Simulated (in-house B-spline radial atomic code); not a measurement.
Ra²⁺. Computed with a B-spline radial atomic code. Model: non-relativistic spherical atom: semilocal Troullier-Martins pseudo-atom, one channel per l, against all electrons, high spin, G0W0 and RPA with empty states to l = 8, local potential for every l without a channel, a model core (radius 0 = none) keeps its share of the functional.

The core holds an angular momentum without a channel of its own, so the local potential lets valence electrons into it.

Without relativity these are model numbers for so heavy an element.

What the tables leave out is listed at the end.

The pseudopotential gives back the lowest level of each angular momentum of its own functional in the configuration it was made in; a second state of the same l is only approximately right. Exact exchange, RPA and GW see the smooth pseudo-orbitals and miss the exchange with the core, for which the functional's share stands in. The column with an uncorrelated core keeps all orbitals and exact exchange, and so separates missing core correlation from pseudisation. Only the three outermost levels and the lowest empty one were computed. RPA here is direct RPA, with no exchange kernel, and its energies carry an (l + 1/2)⁻⁴ tail. A hybrid on a potential with a model core restores only its own semilocal share of the core's exchange.

Command:
```bash
python run_psgw.py task.json out
```
Settings (lengths in bohr, energies in hartree):
```
Z                      88
electrons              86
configuration          [Xe] 4f14 5d10 6s2 6p6
generated_in           [Rn] 7s2
functional             pbe,pbe
core_shells            13
radius_factor          1
core_correction        False
```

Run time, properties included: 16 s on 1 thread of Intel(R) Xeon(R) 6975P-C (Granite Rapids), with other jobs on the host.

Given: made with PBE; model core radius 0 bohr; local radius 1.863 bohr; mean-field start PBE.

Valence shells of the generating configuration: 6s, 6p, 7s.

Channel: s 1.721, p 1.909, d 2.67 (radii in bohr).

Computed: largest level miss in the spin-unpolarised generating configuration 0.037 eV; valence RPA correlation energy all-electron orbitals -0.34405 hartree; valence RPA correlation energy pseudo -0.38449 hartree; all-electron RPA polarisability, core included 13.183 bohr³.

```tsv
level	occupied	mean-field all-electron (eV)	mean-field pseudo minus all (eV)	G0W0 all-electron (eV)	G0W0 uncorrelated core minus all (eV)	G0W0 pseudo minus all (eV)	exchange self-energy all-electron (eV)	exchange self-energy pseudo (eV)
6p	1	-28.3	-0.082	-33.346	0.43	0.103	-21.658	-17.133
6d (empty)	0	-12.738	-0.058	-9.7695	0.146	-0.162	-5.6583	-3.8872
```

(1) What is the pseudo-atom RPA polarisability?

Given: mean-field start PBE0.

Computed: valence RPA correlation energy pseudo -0.35619 hartree; all-electron RPA polarisability, core included 12.108 bohr³; pseudo-atom RPA polarisability 12.174 bohr³.

```tsv
level	occupied	mean-field all-electron (eV)	mean-field pseudo minus all (eV)	G0W0 all-electron (eV)	G0W0 uncorrelated core minus all (eV)	G0W0 pseudo minus all (eV)	exchange self-energy all-electron (eV)	exchange self-energy pseudo (eV)
6p	1	-29.769	-0.011	-33.501	0.422	0.132	-21.612	-17.132
6d (empty)	0	-11.79	-0.084	-9.6739	0.139	-0.166	-5.3714	-3.7417
```

(2) What is the valence RPA correlation energy all-electron orbitals?

Given: mean-field start Hartree-Fock.

Computed: valence RPA correlation energy all-electron orbitals -0.2586 hartree; valence RPA correlation energy pseudo -0.29277 hartree; all-electron RPA polarisability, core included 10.145 bohr³.

| level | occupied | mean-field all-electron (eV) | mean-field pseudo minus all (eV) | G0W0 all-electron (eV) | G0W0 uncorrelated core minus all (eV) | G0W0 pseudo minus all (eV) | exchange self-energy all-electron (eV) | exchange self-energy pseudo (eV) |
| --- | --- | --- | --- | --- | --- | --- | --- | --- |
| 6p | 1 | -32.964 | 0.021 | -33.863 | 0.395 | 0.284 | -21.314 | -17.074 |
| 6s | 1 | -47.931 | 0.027 | -46.36 | 0.362 | 0.465 | -27.316 | -21.656 |
| 7s (empty) | 0 | -8.5239 | -0.11 | -9.116 | 0.084 | -0.076 | -1.1728 | -0.6474 |

(3) What is the pseudo-atom RPA polarisability?

Answers

(1) 13.204 bohr³.

(2) -0.31716 hartree.

(3) 10.12 bohr³.

Among the listed levels the largest G0W0 shift of the pseudo-atom is +0.47 eV, for 6s on the Hartree-Fock start, while leaving the core uncorrelated moves that level by +0.36 eV. The rest, +0.10 eV, comes from pseudisation and the lost core exchange. Not in the tables (levels of low weight, unsolved or above zero; the highest and the empty levels are kept at any weight): on PBE the G0W0 levels 6s (pseudo minus all +0.43 eV, weights 0.56 and 0.54); on PBE0 the G0W0 levels 6s (pseudo minus all +0.50 eV, weights 0.70 and 0.72).
